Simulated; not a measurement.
Values are calculated unless marked as measured or tabulated.
Lr XXXIII, configuration [Xe] 4f14 5d3. Code: a radial shooting solver on a logarithmic mesh with Libxc functionals. Model: Dirac Kohn-Sham, BLYP, spin-unpolarised, spherical densities, finite nucleus; open shells fill j = l - 1/2 first; Fermi nuclear charge, rms radius 5.95 fm (estimated from 0.836 A^(1/3) + 0.57 fm).

Normalised radial functions P(r) = r R(r) (large component), r in bohr:

r          4f5/2    5p1/2    5d3/2
0.001598  0.0000   0.0857   0.0005
0.001816  0.0000   0.0956   0.0006
0.002081  0.0000   0.1075   0.0009
0.002365  0.0000   0.1202   0.0011
0.002688  0.0000   0.1346   0.0015
0.003079  0.0000   0.1519   0.0020
0.0035    0.0000   0.1704   0.0027
0.004009  0.0000   0.1924   0.0037
0.004557  0.0001   0.2158   0.0049
0.005179  0.0001   0.2417   0.0065
0.005934  0.0002   0.2723   0.0089
0.006744  0.0002   0.3037   0.0119
0.007726  0.0004   0.3396   0.0163
0.008781  0.0006   0.3753   0.0218
0.009981  0.0009   0.4118   0.0291
0.01143   0.0015   0.4501   0.0395
0.013     0.0023   0.4835   0.0525
0.01489   0.0036   0.5132   0.0706
0.01692   0.0055   0.5321   0.0927
0.01939   0.0087   0.5376   0.1230
0.02204   0.0132   0.5240   0.1589
0.02504   0.0200   0.4869   0.2032
0.02869   0.0309   0.4163   0.2602
0.03261   0.0460   0.3166   0.3233
0.03736   0.0695   0.1740   0.3991
0.04246   0.1012   0.0084   0.4759
0.04826   0.1457  -0.1788   0.5528
0.05529   0.2110  -0.3839   0.6259
0.06284   0.2941  -0.5589   0.6752
0.072     0.4101  -0.6929   0.6917
0.08183   0.5490  -0.7375   0.6581
0.09375   0.7300  -0.6683   0.5552
0.1066    0.9297  -0.4793   0.3869
0.1211    1.1515  -0.1791   0.1515
0.1387    1.3972   0.2197  -0.1537
0.1577    1.6189   0.6011  -0.4577
0.1807    1.8180   0.9155  -0.7432
0.2053    1.9454   1.0369  -0.9169
0.2334    1.9922   0.9285  -0.9446
0.2674    1.9390   0.5519  -0.7774
0.3039    1.7919   0.0065  -0.4361
0.3482    1.5487  -0.6533   0.0735
0.3957    1.2661  -1.2099   0.6072
0.4497    0.9662  -1.5825   1.0910
0.5152    0.6661  -1.7030   1.4446
0.5856    0.4290  -1.5637   1.5626
0.6709    0.2408  -1.2299   1.4538
0.7625    0.1243  -0.8529   1.1861
0.8736    0.0533  -0.4946   0.8267
0.9929    0.0206  -0.2529   0.5099
1.128     0.0067  -0.1094   0.2709
1.293     0.0017  -0.0368   0.1159
1.469     0.0004  -0.0106   0.0431
1.684     0.0001  -0.0022   0.0118
1.913     0.0000  -0.0004   0.0027

4f5/2: eigenvalue -1593.8 eV, 0 radial nodes, <r> = 0.281 bohr, 90 % of the charge inside 0.428 bohr. 5p1/2: eigenvalue -1281.9 eV, 3 radial nodes at r = 0.0427, 0.129, 0.304 bohr, <r> = 0.518 bohr, 90 % of the charge inside 0.729 bohr. 5d3/2: eigenvalue -1004.5 eV, 2 radial nodes at r = 0.130, 0.342 bohr, <r> = 0.599 bohr, 90 % of the charge inside 0.847 bohr.

Time and hardware: the calculation behind this took 0.15 s of wall time on one thread (processor not recorded).
